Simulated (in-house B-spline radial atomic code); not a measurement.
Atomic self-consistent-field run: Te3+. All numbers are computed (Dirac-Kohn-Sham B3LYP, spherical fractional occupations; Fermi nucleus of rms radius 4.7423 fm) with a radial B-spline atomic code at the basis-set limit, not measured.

Command:
```bash
python run_scf.py task.json out
```
Settings (nuclear radius in fm, mass in u):
```
Z                52
configuration    [Kr] 4d10 5s2 5p1
hamiltonian      dirac
method           b3lyp
spin_polarised   False
nucleus          fermi
rms_radius       4.7423
atomic_mass      129.90622
speed_of_light   137.035999084
```

Output (hartree, bohr):
```
 radial grid: 73 intervals, B-splines of order 8, outer radius 39.1892 bohr

 iter        energy (Eh)    residual
    1       -6784.466360    5.30e-01
    2       -6789.480788    4.75e-01
    3       -6794.794740    8.06e-02
    4       -6794.973081    2.04e-02
    5       -6794.978866    7.52e-03
    6       -6794.980126    2.69e-03
    7       -6794.980319    1.03e-04
    8       -6794.980319    1.24e-05
    9       -6794.980319    3.63e-07

 total energy                     -6794.98032
 kinetic                            7185.1467
 electron-nucleus                 -16449.6712
 Hartree                            2645.0943
 exact exchange                      -34.4326
 exchange-correlation               -141.1174

 first-order corrections (not in the total)
   Gaunt                             5.6506
   retardation                      -0.5812
   frequency dependence             -0.0521
   self-energy                       3.8402
   Uehling                          -0.5162
   Wichmann-Kroll                    0.0114
   recoil                            0.0194

 orbital      occ     eigenvalue          <r>       <r^2>       <1/r>       <r^4>     <1/r^2>       r_max    small
 1s1/2      2.000     -1165.5371    0.0278117  0.00104806     55.5701 2.87256e-06      6715.2     0.01794  3.66e-02
 2s1/2      2.000      -180.3846       0.1194   0.0168711     12.9462 0.000491445     783.885      0.1015  7.81e-03
 2p1/2      2.000      -169.0050     0.100828   0.0125049     12.9227  0.00031524     251.976     0.07795  7.83e-03
 2p3/2      4.000      -158.9063     0.106401   0.0137959      11.958 0.000375564     194.818     0.08265  7.45e-03
 3s1/2      2.000       -37.1227     0.321579    0.118341     4.60637    0.021348     156.847      0.2927  2.30e-03
 3p1/2      2.000       -32.4330     0.312051    0.113181     4.51484    0.020489     50.2901      0.2792  2.24e-03
 3p3/2      4.000       -30.5403     0.323421    0.121363     4.27822   0.0234614     39.2766      0.2897  2.13e-03
 3d3/2      4.000       -22.2811     0.294473    0.102787     4.12804   0.0193854     21.4561       0.236  2.02e-03
 3d5/2      6.000       -21.8863     0.298079    0.105175     4.06705   0.0202276      20.699       0.239  1.98e-03
 4s1/2      2.000        -7.3944     0.764363     0.66035      1.8335    0.643855     33.3798       0.701  6.41e-04
 4p1/2      2.000        -5.7639     0.801415    0.732366     1.72072    0.820002     10.2281      0.7215  5.79e-04
 4p3/2      4.000        -5.4021     0.829544    0.784554     1.64509    0.941769     8.04019      0.7457  5.48e-04
 4d3/2      4.000        -2.7857     0.957102      1.0725     1.38695     1.97272     3.57797      0.8049  4.08e-04
 4d5/2      6.000        -2.7304     0.968823     1.09891     1.36747      2.0723     3.44396      0.8138  3.99e-04
 5s1/2      2.000        -1.6123      1.92661     4.15937    0.676302     25.2745     5.11807        1.73  1.20e-04
 5p1/2      0.333        -1.1764      2.20578     5.47385    0.583966     44.6366     1.38537        1.95  9.18e-05
 5p3/2      0.667        -1.1325        2.277     5.82797    0.563103     50.4121     1.11225       2.017  8.68e-05
```

Cost of the run: 1.9 s on 1 thread of Arm Neoverse V2, with other jobs on the host.

For the Dirac Hamiltonian the kinetic term is c α·p + (β - 1)c².

Caution: exact exchange at fractional occupations of open shells leaves self-interaction of up to several eV.
